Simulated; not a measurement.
Values are calculated unless marked as measured or tabulated.
Polarisability of neutral nickel, [Ar] 3d8 4s2, at imaginary frequency. Level of theory: scalar-relativistic Kohn-Sham, LB94 model potential, spin-polarised, spherical densities, finite nucleus; open shells are filled with parallel spins first; Fermi nuclear charge, rms radius 3.7757 fm (a radial shooting solver on a logarithmic mesh with Libxc functionals). Response by self-consistent Sternheimer equations with the Hartree and adiabatic LDA kernel, the relativistic mass of each level held fixed and spin-orbit coupling left out.

w (hartree),alpha1(iw) (bohr^3)
0.00266,34.96
0.0143,34.84
0.0360,34.20
0.0697,32.29
0.118,28.35
0.186,22.48
0.280,16.04
0.413,10.56
0.605,6.635
0.892,4.060
1.35,2.419
2.12,1.361
3.59,0.6733
6.94,0.2543
17.5,0.05478

Static values: alpha1 = 34.96 bohr^3 (5.181 angstrom^3; uncoupled 62.34). C6 = 245.9, triple-dipole C9 = 6110 atomic units. One-pole (London) frequency 4 C6 / (3 alpha1^2) = 0.268 hartree, against 0.351 for minus the highest occupied eigenvalue. Recommended static value: 49 bohr^3 (Schwerdtfeger and Nagle, 2023 table).

Run time: the run behind this took 0.99 s of wall time on one thread (processor not recorded).
